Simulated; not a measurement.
Start from `Cl[SiH2]C[SiH2]Cl` and change one atom or group to get `OCC[SiH2]Cl`.

PBE0-D4/def2-TZVP geometries, multiplicity 1. Each molecule was computed in one conformer, which needn't be the lowest.

```csv
property,`Cl[SiH2]C[SiH2]Cl`
HOMO energy (PBE0/def2-TZVPP) / eV,-8.71
"ideal-gas entropy at 298 K and 1 bar (rigid rotor, harmonic PBE0-D4/def2-TZVP) / J/(mol·K)",386
HOMO–LUMO gap (B3LYP/def2-TZVPP) / eV,7.66
HOMO–LUMO gap (ωB97M-V/def2-TZVPP) / eV,12.08
zero-point energy (PBE0-D4/def2-TZVP) / kJ/mol,170.7
LUMO energy (ωB97M-V/def2-TZVPP) / eV,1.20
```

Question: What does the change do to each property? (Estimate.)

Answer: The calculation gave: 
```tsv
property	`OCC[SiH2]Cl`	shift
HOMO energy (PBE0/def2-TZVPP) / eV	-7.98	0.73
ideal-gas entropy at 298 K and 1 bar (rigid rotor, harmonic PBE0-D4/def2-TZVP) / J/(mol·K)	358	-28
HOMO–LUMO gap (B3LYP/def2-TZVPP) / eV	7.79	0.13
HOMO–LUMO gap (ωB97M-V/def2-TZVPP) / eV	12.37	0.29
zero-point energy (PBE0-D4/def2-TZVP) / kJ/mol	235.1	64.4
LUMO energy (ωB97M-V/def2-TZVPP) / eV	2.02	0.82
```

With PBE0 the HOMO rises by 0.73 eV and the LUMO rises by 0.89 eV, so the gap widens by about 0.16 eV. PBE moves the HOMO by 1.04 eV and ωB97M-V by 0.54 eV. The zero-point energy changes by 64.4 kJ/mol with +3 modes. Modes under 60 cm⁻¹, often nearly free rotors, make the harmonic entropy too high.

B3LYP here is the variant with VWN-RPA as its local correlation; programs differ in this.

Positive LUMOs are unbound, so they and the gaps depend on the basis.

Wall times of runs on species here (11 to 12 atoms): PBE0-D4/def2-TZVPP single point (2 runs), 3.6 to 13 s each on 2 to 4 threads; PBE0-D4/def2-TZVP vibrational analysis (2 runs), 90 s to 3.6 min each on 2 to 4 threads, plus one NVIDIA H100 GPU for one of the runs. The processor was Arm Neoverse V1 (where recorded). Some hosts and some GPUs were shared with other jobs. The program was a development build.
